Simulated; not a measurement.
Coupled-cluster diagnostics for GaMe2I (C2H6GaI).

Geometry of the singlet (r2SCAN-D4/def2-SVP):

Cartesian coordinates in Å:
```
Ga -0.3917 -0.2222 0.2830
C -0.3154 1.7322 0.3351
H -0.5103 2.1379 -0.6715
H 0.6919 2.0654 0.6344
H -1.0547 2.1476 1.0338
C 0.7749 -1.4694 -0.6720
H 1.7873 -1.4323 -0.2364
H 0.8619 -1.1784 -1.7317
H 0.4018 -2.5010 -0.6095
I -2.2457 -1.2797 1.6349
```

In the def2 sets I takes a core potential; there is no spin–orbit coupling. Correlated methods freeze 15 core orbitals; core or outer-core shells of Ga, I are correlated, in sets that lack core-valence functions.

Problem. Estimate the CCSD(T) correlation energy, the shares of MP2 and (T), T1 and the reference's ⟨S²⟩ for: charge 0, singlet, own geometry in def2-TZVP; and the rough time on 4 threads of Arm Neoverse V1 on a shared host.

Solution. 
| state | basis | correlation (eV) | MP2 share (%) | (T) share (%) | T1 | ⟨S²⟩ (pure) | wall time |
| --- | --- | --- | --- | --- | --- | --- | --- |
| charge 0, singlet, own geometry | def2-TZVP | -29.826 | 97.3 | 3.1 | 0.010 | 0.00 (0.00) | 2.2 min |
Customary marks for T1 are 0.02 (closed shells), 0.045 (open shells) and about 0.05 (3d metals). T1 stays under 0.02 throughout.
